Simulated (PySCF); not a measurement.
The aim was a calculation of C3H4N2, charge -1, doublet, at a GFN2-xTB geometry (a state made from the parent by changing its charge; the spin is typed, not shown lowest) with B3LYP/6-31G, IEF-PCM(water) (PySCF).

Input for PySCF:
```python
from pyscf import gto, scf, dft, solvent

mol = gto.Mole()
mol.atom = '''
    C     0.07491727    1.19524625    0.05581802
    C     1.12265737    0.30853675   -0.07213509
    N     0.73207583   -0.98800433   -0.09169053
    N    -0.68436489   -0.94822563    0.09948234
    C    -1.10606272    0.43183447    0.04165701
    H     0.13603096    2.27759268    0.07276310
    H     2.17869918    0.53995731   -0.16544557
    H    -1.13386785   -1.55082418   -0.60524724
    H    -2.06391032    0.67317921    0.49134755
'''
mol.basis = '6-31g'
mol.charge = -1
mol.spin = 1
mol.verbose = 4
mol.build()

mf = dft.UKS(mol)
mf.xc = 'b3lyp'
mf.PCM()
mf.kernel()
```

What the program printed (banner, timings and long lists left out):

```
PySCF version 2.14.0

[INPUT] verbose = 4
[INPUT] num. atoms = 9
[INPUT] num. electrons = 37
[INPUT] charge = -1
[INPUT] spin (= nelec alpha-beta = 2S) = 1
[INPUT] symmetry False subgroup None
[INPUT] Mole.unit = angstrom
[INPUT] Symbol           X                Y                Z      unit          X                Y                Z       unit  Magmom
[INPUT]  1 C      0.074917270000   1.195246250000   0.055818020000 AA    0.141573122300   2.258688063913   0.105480770615 Bohr   0.0
[INPUT]  2 C      1.122657370000   0.308536750000  -0.072135090000 AA    2.121514961025   0.583049956863  -0.136315564071 Bohr   0.0
[INPUT]  3 N      0.732075830000  -0.988004330000  -0.091690530000 AA    1.383422821114  -1.867057593584  -0.173269989916 Bohr   0.0
[INPUT]  4 N     -0.684364890000  -0.948225630000   0.099482340000 AA   -1.293262211368  -1.791886744993   0.187994376831 Bohr   0.0
[INPUT]  5 C     -1.106062720000   0.431834470000   0.041657010000 AA   -2.090155617391   0.816048879447   0.078720340068 Bohr   0.0
[INPUT]  6 H      0.136030960000   2.277592680000   0.072763100000 AA    0.257061258862   4.304026388514   0.137502330974 Bohr   0.0
[INPUT]  7 H      2.178699180000   0.539957310000  -0.165445570000 AA    4.117144758014   1.020371434857  -0.312646815823 Bohr   0.0
[INPUT]  8 H     -1.133867850000  -1.550824180000  -0.605247240000 AA   -2.142699697949  -2.930632967553  -1.143751521249 Bohr   0.0
[INPUT]  9 H     -2.063910320000   0.673179210000   0.491347550000 AA   -3.900225250463   1.272124339651   0.928512301476 Bohr   0.0

nuclear repulsion = 159.373085549512
number of shells = 33
number of NR pGTOs = 126
number of NR cGTOs = 53
basis = 6-31g
ecp = {}

******** <class 'pyscf.dft.uks.UKS'> ********
method = UKS
initial guess = minao
damping factor = 0
level_shift factor = 0
DIIS = <class 'pyscf.scf.diis.CDIIS'>
diis_start_cycle = 1
diis_space = 8
diis_damp = 0
SCF conv_tol = 1e-09
SCF conv_tol_grad = None
SCF max_cycles = 50
direct_scf = True
direct_scf_tol = 1e-13
number electrons alpha = 19  beta = 18
XC library pyscf.dft.libxc version 7.1.2
    S. Lehtola, C. Steigemann, M. J. T. Oliveira, and M. A. L. Marques,  SoftwareX 7, 1–5 (2018)
XC functionals = b3lyp
    P. J. Stephens, F. J. Devlin, C. F. Chabalowski, and M. J. Frisch,  J. Phys. Chem. 98, 11623 (1994)
radial grids:
    Treutler-Ahlrichs [JCP 102, 346 (1995); DOI:10.1063/1.469408] (M4) radial grids

becke partition: Becke, JCP 88, 2547 (1988); DOI:10.1063/1.454033
pruning grids: <function nwchem_prune>
grids dens level: 3
symmetrized grids: False
atomic radii adjust function: <function treutler_atomic_radii_adjust>
small_rho_cutoff = 0
Set gradient conv threshold to 3.16228e-05
tot grids = 109392
init E= -226.80364755186

cycle= 1 E= -225.963381383005  delta_E= 0.84  |g|= 0.344  |ddm|= 2.34
cycle= 2 E= -225.94787082396  delta_E= 0.0155  |g|= 0.411  |ddm|= 1.43
cycle= 3 E= -226.036664589963  delta_E= -0.0888  |g|= 0.0852  |ddm|= 0.81
cycle= 4 E= -226.039635047843  delta_E= -0.00297  |g|= 0.0384  |ddm|= 0.151
cycle= 5 E= -226.040440831134  delta_E= -0.000806  |g|= 0.00751  |ddm|= 0.0632
cycle= 6 E= -226.040477405322  delta_E= -3.66e-05  |g|= 0.00367  |ddm|= 0.0142
cycle= 7 E= -226.040492468913  delta_E= -1.51e-05  |g|= 0.000881  |ddm|= 0.00995
cycle= 8 E= -226.04049350862  delta_E= -1.04e-06  |g|= 0.000731  |ddm|= 0.0035
cycle= 9 E= -226.04049382016  delta_E= -3.12e-07  |g|= 9.87e-05  |ddm|= 0.000998
cycle= 10 E= -226.040493831705  delta_E= -1.15e-08  |g|= 5.61e-05  |ddm|= 0.000401
cycle= 11 E= -226.040493833705  delta_E= -2e-09  |g|= 3.45e-05  |ddm|= 0.00013
cycle= 12 E= -226.040493834647  delta_E= -9.42e-10  |g|= 6.48e-06  |ddm|= 8.35e-05
Extra cycle  E= -226.040493834713  delta_E= -6.65e-11  |g|= 5.8e-06  |ddm|= 2.72e-05
converged SCF energy = -226.040493834713  <S^2> = 0.76310752  2S+1 = 2.0130649
```

**Question.** Find the mistake and give the fix.

**Answer.** mf.PCM() returns a new object, which wasn't kept. The run ends without an error, but with the wrong result: -226.04049 Eh against -226.14518 Eh for the correct input (65.7 kcal/mol). Mend: mf = mf.PCM().
```diff
 mf.xc = 'b3lyp'
-mf.PCM()
+mf = mf.PCM()
+mf.with_solvent.method = 'IEF-PCM'
+mf.with_solvent.eps = 78.3553
 mf.kernel()
```
